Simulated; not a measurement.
C4H9Cl3Ge, SMILES `C[C](C)(C)[Ge]([Cl])([Cl])[Cl]`, relaxed with RKS PBE-D4/def2-SVP in the Gaussian-basis code of the program from a rough embedded geometry. The force threshold is 0.03 eV/Å; the program also tests the step.

Charge 0, multiplicity 1.

Start:

```xyz
17

C    -0.950   -0.189    1.291
C     0.040   -0.132    0.088
C     1.465   -0.047    0.632
C    -0.137   -1.388   -0.711
Ge   -0.283    1.477   -1.007
Cl   -2.310    1.394   -1.836
Cl   -0.092    3.243    0.219
Cl    1.114    1.544   -2.603
H    -0.844   -1.102    1.876
H    -2.025   -0.234    0.836
H    -0.894    0.718    1.860
H     2.197   -0.045   -0.141
H     1.656   -0.932    1.242
H     1.576    0.831    1.261
H     0.081   -2.311   -0.182
H     0.577   -1.385   -1.622
H    -1.168   -1.442   -1.203
```

```
step  energy (eV)  largest force (eV/Å)  largest move (Å)
   1  -98333.5898                 3.466             0.000
   2  -98333.9326                 0.870             0.079
   3  -98333.9735                 0.286             0.052
   4  -98333.9738                 0.170             0.013
   5  -98333.9766                 0.055             0.015
   6  -98333.9768                 0.001             0.008
```

End:

```xyz
17

C    -0.998   -0.172    1.256
C     0.038   -0.181    0.124
C     1.471   -0.064    0.661
C    -0.130   -1.399   -0.794
Ge   -0.302    1.437   -0.987
Cl   -2.307    1.407   -1.829
Cl   -0.108    3.256    0.191
Cl    1.107    1.568   -2.640
H    -0.845   -1.063    1.904
H    -2.034   -0.212    0.865
H    -0.903    0.730    1.893
H     2.216   -0.027   -0.160
H     1.704   -0.951    1.290
H     1.603    0.840    1.289
H     0.051   -2.328   -0.212
H     0.590   -1.381   -1.637
H    -1.154   -1.458   -1.216
```

Run time 8.5 s (4 threads of an AMD EPYC 7R13 on a shared host and a share of an NVIDIA H100 80 GB); peak host memory 0.85 GiB.
